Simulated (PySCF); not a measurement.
Match the calculated data to a structure.

All candidates are C9H9N.

* Rotational structure: rotational constants A, B, C: 2.757, 0.943, 0.709 GHz [GFN2-xTB]
* 1H NMR: chemical shifts (computed TMS as zero) by class: 8.92 (2 H), 7.43 (2 H), 5.46 (2 H), 2.19 (3 H) ppm [GIAO PBE0/pcSseg-1]
* 13C NMR: chemical shifts (computed TMS as zero) by class: 223.8 (1 C), 155.9 (2 C), 148.2 (1 C), 124.3 (2 C), 104.7 (1 C), 82.2 (1 C), 18.5 (1 C) ppm [GIAO PBE0/pcSseg-1]
* Dipole: 2.99 D [PBE0/pcSseg-1]
* NMR, other nuclei: isotropic shieldings of nuclei other than C and H, by class: -88 (1 N) ppm [GIAO PBE0/pcSseg-1]

Gas-phase values; electronic properties from PySCF, density fitting. Levels stand in brackets. Geometry: GFN2-xTB, one conformer, isolated molecule. Each NMR value is the plain mean over a class of atoms that symmetry, rotation or inversion makes alike.

Problem. Which candidate is it?
A. `C=C=C(C)c1ccncc1`
B. `Nc1ccc2c(c1)C=CC2`
C. `Cn1ccc2ccccc21`

Solution. A. It is `C=C=C(C)c1ccncc1`. Numbering: `[CH2:1]=[C:2]=[C:3]([CH3:4])[c:5]1[cH:6][cH:7][n:8][cH:9][cH:10]1`. Its formula, C9H9N, gives 6 degrees of unsaturation: 1 ring and 5 π bonds in the structure found (Kekulé form). 9 carbons fall into 7 classes; from least to most shielded: central carbon of cumulated double bonds [C2] (223.8 ppm), aromatic CH next to a ring nitrogen [C7/C9] (155.9 ppm, 2 C), substituted aromatic carbon [C5] (148.2 ppm), aromatic CH carbon [C6/C10] (124.3 ppm, 2 C, up to 4.5 ppm apart in this geometry), outer carbon of cumulated double bonds [C3] (104.7 ppm), outer carbon of cumulated double bonds [C1] (82.2 ppm), methyl carbon [C4] (18.5 ppm). Hydrogen classes from least to most shielded: 2 H on 2 like atoms (aromatic CH next to a ring nitrogen), C7/C9 (8.92 ppm), 2 H on 2 aromatic CH carbons, C6/C10 (7.43 ppm, a mean of values up to 0.7 ppm apart in this geometry), 2 H on an outer carbon of cumulated double bonds, C1 (5.46 ppm), 3 H on a methyl carbon, C4 (2.19 ppm). The other shieldings belong to: -88 ppm, pyridine-type nitrogen [N8]. The optimised geometry has point group Cs and is an asymmetric top.

The others, at the same levels:
- `Nc1ccc2c(c1)C=CC2` fails: it has 9 carbon classes against 7; its computed 13C shifts are 151.8 (1 C), 151.3 (1 C), 143.2 (1 C), 139.6 (1 C), 137.6 (1 C), 129.8 (1 C), 113.7 (1 C), 109.6 (1 C), 42.2 (1 C) ppm, 1H shifts are 7.50 (1 H), 7.01 (1 H), 6.85 (1 H), 6.72 (1 H), 6.58 (1 H), 3.40 (2 H), 3.36 (2 H) ppm and rotational constant A is 3.432 GHz (against 2.757 GHz).
- `Cn1ccc2ccccc21` fails: it has 9 carbon classes against 7; its computed 13C shifts are 140.2 (1 C), 134.7 (1 C), 132.5 (1 C), 126.3 (1 C), 126.2 (1 C), 124.8 (1 C), 112.5 (1 C), 106.5 (1 C), 34.5 (1 C) ppm, 1H shifts are 7.99 (1 H), 7.53 (1 H), 7.46 (1 H), 7.46 (1 H), 6.92 (1 H), 6.71 (1 H), 3.90 (3 H) ppm and smallest rotational constant is 0.891 GHz (against 0.709 GHz).

Each candidate is one conformer, not necessarily the lowest. The conformers computed, where there is a choice (atom-mapped SMILES and torsion angles):
- `[CH2:1]=[C:2]=[C:3]([CH3:4])[c:5]1[cH:6][cH:7][n:8][cH:9][cH:10]1`: C2–C3–C5–C6 0°
- `[NH2:1][c:2]1[cH:3][cH:4][c:5]2[c:6]([cH:7]1)[CH:8]=[CH:9][CH2:10]2`: H–N1–C2–C3 23°, H–N1–C2–C3 160°

Timing: 3 timed runs behind this (PBE0/pcSseg-1 NMR shielding; inputs of 19 atoms) needed 34 to 43 s of wall time each, on one thread (processor not recorded).
